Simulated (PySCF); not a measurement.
B(H)(F)2(HOMe) (CH5BF2O), SMILES CO.FBF (of its parts, which are bonded in the computed structure), neutral, multiplicity 1. Atoms are numbered in the order given.

```xyz
10

B      0.6478    -0.5022     0.4616
H      1.8044    -0.8313     0.2720
F      0.4343     0.4676     1.3969
F     -0.3060    -1.4649     0.4395
C     -0.9772     0.9226    -1.1013
O      0.3209     0.3313    -1.0002
H     -1.1120     1.7015    -0.3378
H     -1.6900     0.1101    -0.9234
H     -1.1155     1.3282    -2.1123
H      1.0148     0.9924    -1.1242
```
Charge 0, spin multiplicity 1.

The structure is a stationary point at PBE0-D3(BJ)/def2-SVP. The structure was generated by enumeration; whether it is a known compound was not checked.

These are TDA-PBE/def2-SVPD (PySCF) values and carry that method's errors.

Vertical excitations. The molecule is in vacuum.

### Question
Give excitation energies, oscillator strengths and character. (The exact figures need the calculation; the answer reports its results.)

### Answer

| state | energy (eV) | λ (nm) | f | main pairs |
|---|---|---|---|---|
| S1 | 6.49 | 191 | 0.024 | HOMO→LUMO 99 % |
| S2 | 7.46 | 166 | 0.001 | HOMO−1→LUMO 85 %, HOMO→LUMO+1 14 % |
| S3 | 7.51 | 165 | 0.025 | HOMO→LUMO+1 86 % |
| S4 | 7.74 | 160 | 0.003 | HOMO−2→LUMO 98 % |
| S5 | 8.18 | 152 | 0.007 | HOMO−3→LUMO 99 % |
| S6 | 8.45 | 147 | 0.015 | HOMO→LUMO+2 93 % |
| S7 | 8.55 | 145 | 0.026 | HOMO−1→LUMO+1 92 % |
| S8 | 8.60 | 144 | 0.019 | HOMO−4→LUMO 93 % |
| S9 | 8.64 | 144 | 0.004 | HOMO→LUMO+3 93 % |
| S10 | 8.82 | 141 | 0.002 | HOMO−2→LUMO+1 98 % |
| T1 | 6.31 | 197 | 0 | HOMO→LUMO 100 % |
| T2 | 7.24 | 171 | 0 | HOMO−1→LUMO 98 % |
| T3 | 7.40 | 167 | 0 | HOMO→LUMO+1 99 % |
| T4 | 7.67 | 162 | 0 | HOMO−2→LUMO 98 % |
Triplets are in the Tamm–Dancoff approximation.
